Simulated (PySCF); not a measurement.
Electrostatic solvation of a mixed set.

Computed with PySCF at PBE0/pcSseg-1, non-relativistic, each on one gas-phase PBE0-D3(BJ)/def2-SVP geometry that isn't relaxed in the solvent. The solvent is an IEF-PCM continuum (cavity from Bondi-type radii × 1.2). Only the electrostatic response of the medium enters.

Question: Order them by E(solvent) − E(gas) in chloroform (ε = 4.711), most negative first (kcal/mol).
A. `[CH3:1][O:2][C:3]1=[CH:4][CH2:5][P@@:6]([CH3:7])(=[S:8])[CH2:9]1` with C1–O2–C3–C4 -1°, C3–C4–C5–P6 17°, C4–C5–P6–C7 82°, C5–P6–C9–C3 22°, O2–C3–C9–P6 163°
B. `[CH3:1][CH2:2][SiH:3]1[O:4][CH2:5][CH2:6][CH2:7][O:8]1` with C1–C2–Si3–O4 58°, C2–Si3–O4–C5 -150°, Si3–O4–C5–C6 48°, O4–C5–C6–C7 -59°, C5–C6–C7–O8 58°
C. `[CH3:1][CH2:2][C@@H:3]1[CH2:4][C@H:5]1[F:6]` with C1–C2–C3–C4 -82°
D. `[CH3:1][C@H:2]([F:3])[CH2:4][c:5]1[cH:6][cH:7][cH:8][cH:9][cH:10]1` with C1–C2–C4–C5 -65°, C2–C4–C5–C6 102°
E. `[AlH3-:1][CH:2]1[CH2:3][CH2:4][CH2:5][CH2:6]1` (charge -1) with Al1–C2–C3–C4 166°, C2–C3–C4–C5 -25°, C3–C4–C5–C6 0°, C4–C5–C6–C2 25°

Answer: E (-41.4), A (-7.1), D (-3.4), B (-3.0), C (-1.9).

```tsv
SMILES	charge	ΔE (kcal/mol)	polarisation term (kcal/mol)	HOMO shift (eV)	dipole gas (D)	dipole solvent (D)	atoms
[AlH3-][CH]1CCCC1	-1	-41.4	-42.7	-3.21	–	–	18
COC1=CC[P@@](C)(=S)C1	0	-7.1	-8.3	-0.28	5.78	7.26	20
C[C@H](F)Cc1ccccc1	0	-3.4	-3.6	+0.06	1.81	1.98	21
CC[SiH]1OCCCO1	0	-3.0	-3.2	0.00	1.28	1.56	20
CC[C@@H]1C[C@H]1F	0	-1.9	-2.1	+0.06	1.79	2.06	15
```

The ion comes first with 41.4 kcal/mol, the neutral species gain 7.1 at most. The polarisation term is half the interaction of the solute with the induced surface charges. No dipole is given for ions, as it depends on the origin.

Run times: 10 timed runs behind this (PBE0/pcSseg-1 NMR shielding; inputs of 15 to 21 atoms) took 13 to 77 s of wall time each (median 50 s), on one thread of AMD EPYC 7R43 (where recorded). Some hosts were shared, so the times are rough.
